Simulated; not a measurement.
Program: an electronic-structure code. Geometries: PBE0-D4/def2-TZVP. ΔE: electronic, gas phase. CCSD(T)/CBS adds triple-zeta CCSD(T) − MP2 to the extrapolated MP2 energy (def2 sets, frozen cores). DFT in def2-TZVPP. B3LYP here is the variant with VWN-RPA as its local correlation; programs differ in this. Elements past krypton have def2 core potentials. For Br, Cd, Se outer-core shells are correlated without core-valence functions, which leaves a few kJ/mol of doubt a bond. Scalar relativity is left out up to krypton. Each species was taken in one conformer, which may not be the lowest.

Consider the ligand exchange at the Si–C bond: `[SiH3]C[Se][SiH3]` + `[OH][Cd][Br]` → `[SiH3][O][Cd][Br]` + `C[Se][SiH3]`.

`[SiH3]C[Se][SiH3]`:

```xyz
12

Si    0.984    0.408    1.567
C    -0.306    1.146    0.423
Se   -1.723   -0.169    0.029
Si   -0.708   -1.208   -1.715
H     2.049    1.410    1.859
H     0.336    0.004    2.839
H     1.606   -0.778    0.927
H     0.112    1.510   -0.517
H    -0.819    1.985    0.898
H    -1.711   -2.163   -2.245
H    -0.341   -0.209   -2.754
H     0.521   -1.937   -1.311
```

`[OH][Cd][Br]`:

Cartesian coordinates in Å:
```
O 0.964 1.141 0.115
Cd -0.329 -0.335 0.202
Br -1.916 -2.111 0.460
H 1.281 1.305 -0.777
```

`[SiH3][O][Cd][Br]`:

Cartesian coordinates in Å:
```
Si -0.447 0.185 1.186
O 0.756 -0.177 0.154
Cd 0.933 -0.344 -1.788
Br 1.265 -0.574 -4.141
H 0.078 0.138 2.577
H -1.003 1.548 0.936
H -1.583 -0.777 1.076
```

`C[Se][SiH3]`:

```xyz
9

C    -1.146    0.080   -1.118
Se    0.145    1.369   -0.406
Si    1.123   -0.036    1.079
H    -0.627   -0.757   -1.581
H    -1.726    0.611   -1.871
H    -1.808   -0.268   -0.327
H     2.180    0.747    1.765
H     1.724   -1.209    0.389
H     0.136   -0.538    2.071
```

CCSD(T)/CBS gives -25.9 kcal/mol.

Question: Another level gave -22.1 kcal/mol. Which?
A. CCSD/def2-TZVPP
B. PBE-D4/def2-TZVPP
C. B3LYP-D4/def2-TZVPP
D. HF/def2-TZVPP

Answer: B. PBE-D4 -22.1, B3LYP-D4 -26.2, HF/def2-TZVPP -34.4, CCSD/def2-TZVPP -28.1 kcal/mol.

Largest T1 diagnostic among the species: 0.014.

From PBE to PBE0 (25 % exact exchange), in def2-TZVPP and without D4, ΔE moves by −2.1 kcal/mol. In def2-TZVPP, CCSD(T) changes the Hartree–Fock value by +7.3 kcal/mol (the triples alone add +1.0 kcal/mol) and MP2 changes it by +7.3 kcal/mol.

CCSD(T)/CBS has its own doubt, a few kJ/mol and more with outer-core shells, so smaller differences from it don't rank the levels.

Wall times of runs on species here (4 to 12 atoms): PBE-D4/def2-TZVPP single point (4 runs), 2.3 to 5.5 s each; PBE0-D4/def2-TZVPP single point (4 runs), 2.8 to 7 s each; B3LYP-D4/def2-TZVPP single point (4 runs), 3 to 10 s each; PBE0-D4/def2-TZVP relaxation (4 runs), 16 to 90 s each; PBE0-D4/def2-TZVP vibrational analysis (3 runs), 39 s to 4 min each; CCSD(T)/def2-TZVPP single point (4 runs), 33 s to 4.7 min each. They ran on 2 to 4 threads of AMD EPYC 7B13 or Arm Neoverse V1 (where recorded). Some hosts were shared, so the times are rough. The program was a development build.
